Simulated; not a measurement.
Values are calculated unless marked as measured or tabulated.
Species: Te. Configuration: [Kr] 4d9.75 5s2 5p4 6s0.25 (fractional occupations, a model configuration).

Code: a radial shooting solver on a logarithmic mesh with Libxc functionals. Model: Dirac Kohn-Sham, XLYP, spin-unpolarised, spherical densities, finite nucleus; open shells are shared between the two j in proportion to 2j + 1; Fermi nuclear charge, rms radius 4.7423 fm.

Energy parts (hartree):
total: -6797.44496
kinetic: 7188.68609
electron-nucleus: -16505.69895
Hartree: 2696.70983
exchange-correlation: -177.14192

Orbitals (lengths in bohr, moments of r in powers of bohr; <r^-3> diverges for s and p1/2; r(90%) holds 90 % of the orbital's charge):
orbital     occ.  eigenvalue (hartree)      <r^4>  <r^-3>  r(90%)
1s1/2          2             -1161.838  2.871e-06       -  0.0500
2s1/2          2             -178.2156  0.0004914       -   0.185
2p1/2          2             -166.9985  0.0003147       -   0.165
2p3/2          4             -156.9052  0.0003750    4908   0.173
3s1/2          2             -35.55094    0.02143       -   0.474
3p1/2          2             -30.93757    0.02055       -   0.470
3p3/2          4             -29.05669    0.02354   933.9   0.486
3d3/2          4             -20.91407    0.01947   148.6   0.464
3d5/2          6             -20.52067    0.02032   137.8   0.469
4s1/2          2              -6.13553     0.6424       -    1.10
4p1/2          2              -4.54790     0.8164       -    1.17
4p3/2          4              -4.18845     0.9407   178.6    1.21
4d3/2        3.9              -1.65333      2.047   21.10    1.47
4d5/2       5.85              -1.59872      2.157   19.38    1.49
5s1/2          2              -0.60470      35.54       -    3.01
5p1/2    1.33333              -0.27727      91.97       -    3.80
5p3/2    2.66667              -0.24556      113.5   15.47    4.01
6s1/2       0.25              -0.03922       6808       -    11.3

The highest occupied level is 6s1/2 at -1.067 eV. Summed over all electrons, <r^2> = 75.39 bohr^2, which gives a Langevin (diamagnetic) susceptibility term of -59.7 x 10^-6 cm^3/mol. The electron density at the nucleus is 2.281e+05 e/bohr^3. The density falls to 0.001 e/bohr^3 at r = 4.62 bohr.

Run time: the calculation behind this took 0.21 s of wall time on one thread (processor not recorded).
